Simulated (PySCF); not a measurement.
Someone meant to run CASSCF(6,4)/STO-3G (PySCF) on H$_{6}$OSi$_{2}$Te, singlet, geometry from GFN2-xTB (all electrons, no relativity).

Input for PySCF:
```python
from pyscf import gto, scf, mcscf
import numpy

mol = gto.Mole()
mol.atom = '''
    Te   -0.50255667   -0.24865023    0.68532056
    Si   -0.73140505    2.05062384   -0.26078211
    H    -2.06243758    2.49348420    0.15369353
    H    -0.65032719    2.01824098   -1.72165718
    H     0.27551490    2.98166426    0.25273776
    O     1.27319142   -0.40936666   -0.24469884
    Si    1.66182846   -1.14456190   -1.62449293
    H     1.39130982   -2.57984019   -1.54696875
    H     3.07696555   -0.80973655   -1.68407204
    H     0.89046222   -0.58393441   -2.73896139
'''
mol.basis = 'sto-3g'
mol.verbose = 3
mol.build()

mf = scf.RHF(mol)
mf.kernel()
mc = mcscf.CASSCF(mf, 4, 7)
mc.fix_spin_(ss=0.0)
mc.kernel()
occ = numpy.linalg.eigvalsh(mc.fcisolver.make_rdm1(mc.ci, mc.ncas, mc.nelecas))[::-1]
ss = mc.fcisolver.spin_square(mc.ci, mc.ncas, mc.nelecas)[0]
print('natural occupations', occ.round(4), ' <S^2>', round(ss, 4))
```

It wrote (shortened):

```
converged SCF energy = -7195.68696630859
Traceback (most recent call last):
  File "input.py", line 25, in <module>
  File "site-packages/pyscf/mcscf/mc1step.py", line 870, in kernel
  File "site-packages/pyscf/mcscf/casci.py", line 875, in check_sanity
  File "site-packages/pyscf/mcscf/casci.py", line 825, in ncore
AssertionError
```

Question: Find the mistake and give the fix.

Answer: The active electrons leave an odd number for the core. The run stops with an error: `AssertionError`. Mend: 6 active electrons.
```diff
 mf.kernel()
-mc = mcscf.CASSCF(mf, 4, 7)
+mc = mcscf.CASSCF(mf, 4, 6)
 mc.fix_spin_(ss=0.0)
```
The mended run converges to -7195.71602 Eh.
